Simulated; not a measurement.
Reaction (redistribution): `C[SiH](S)CCl` + `C=C[SiH2][SnH3]` → `C=C[SiH](C)S` + `ClC[SiH2][SnH3]`

Program: an electronic-structure code. Geometries: PBE0-D4/def2-TZVP. ΔE: electronic, gas phase. CBS: MP2 limit from def2 TZ/QZ plus the TZ coupled-cluster correction, frozen cores. DFT in def2-TZVPP. B3LYP here is the variant with VWN-RPA as its local correlation; programs differ in this. def2 core potentials past Kr. For Sn outer-core shells are correlated without core-valence functions, which leaves a few kJ/mol of doubt a bond. Each species was taken in one conformer, which may not be the lowest.

`C[SiH](S)CCl`:

Cartesian coordinates in Å:
```
C 1.073 0.195 -1.424
Si 0.231 -0.464 0.103
S -1.222 -1.887 -0.547
C -0.618 0.932 1.044
Cl -1.429 0.284 2.498
H 1.570 -0.612 -1.966
H 1.830 0.936 -1.154
H 0.354 0.665 -2.098
H 1.208 -1.086 1.033
H -1.720 -2.068 0.689
H 0.102 1.680 1.382
H -1.378 1.425 0.439
```

`C=C[SiH2][SnH3]`:

```xyz
12

C    -2.383    0.369    0.003
C    -1.339   -0.277   -0.510
Si    0.324    0.513   -0.778
Sn    2.071   -0.524    0.790
H    -2.328    1.419    0.276
H    -3.338   -0.120    0.171
H    -1.458   -1.330   -0.763
H     0.215    1.973   -0.510
H     0.781    0.313   -2.181
H     2.116   -2.223    0.605
H     1.697   -0.188    2.423
H     3.640    0.076    0.474
```

`C=C[SiH](C)S`:

Z-matrix (Å, degrees):
```
Si
C 1 1.856
S 1 2.147 2 110.5
C 1 1.864 2 112.8 3 117.3
H 1 1.489 2 106.9 3 -120.2
C 2 1.331 1 122.4 3 118.9
H 2 1.089 1 119.1 3 -60.4
H 3 1.343 1 94.6 2 -54.9
H 4 1.092 1 110.8 2 -58.5
H 4 1.092 1 110.9 2 -178.8
H 4 1.093 1 110.2 2 61.3
H 6 1.087 2 122.4 1 -179.8
H 6 1.087 2 121.5 1 0.2
```

`ClC[SiH2][SnH3]`:

Z-matrix (Å, degrees):
```
C
Si 1 1.891
Cl 1 1.786 2 109.4
H 1 1.090 2 111.8 3 -118.9
H 1 1.090 2 112.0 3 119.0
Sn 2 2.562 1 109.5 3 54.4
H 2 1.491 1 108.1 3 175.6
H 2 1.486 1 108.6 3 -66.8
H 6 1.708 2 109.6 1 40.8
H 6 1.704 2 111.8 1 -79.9
H 6 1.709 2 110.4 1 159.7
```

(1) Is it downhill or uphill in electronic energy at CCSD(T)/CBS, and by how much? (Estimate.)

(2) What do these levels give: PBE-D4, PBE, B3LYP, CCSD/def2-TZVPP, SCS-MP2/def2-QZVPP, MP2/CBS(def2)? (An estimate is asked.)

Largest T1 diagnostic among the species: 0.013.

## Answers

(1) The program gave: Nearly level: ΔE = 0.0 kJ/mol.

(2) Computed: PBE-D4 1.7, PBE 2.0, B3LYP 1.2, CCSD/def2-TZVPP -0.2, SCS-MP2/def2-QZVPP -0.2, MP2/CBS(def2) 0.3 kJ/mol.

Wall times of runs on species here (11 to 13 atoms): PBE-D4/def2-TZVPP single point (4 runs), 1.9 to 6 s each; PBE0-D4/def2-TZVPP single point (4 runs), 2.3 to 7 s each; MP2/def2-QZVPP single point (4 runs), 17 to 59 s each; PBE0-D4/def2-TZVP relaxation (4 runs), 21 to 48 s each; CCSD(T)/def2-TZVPP single point (4 runs), 64 s to 6.8 min each; PBE0-D4/def2-TZVP vibrational analysis (2 runs), 4.1 to 6.3 min each. They ran on 4 threads of various Arm Neoverse and Intel Xeon processors (where recorded). Some hosts were shared, so the times are rough. The program was a development build.
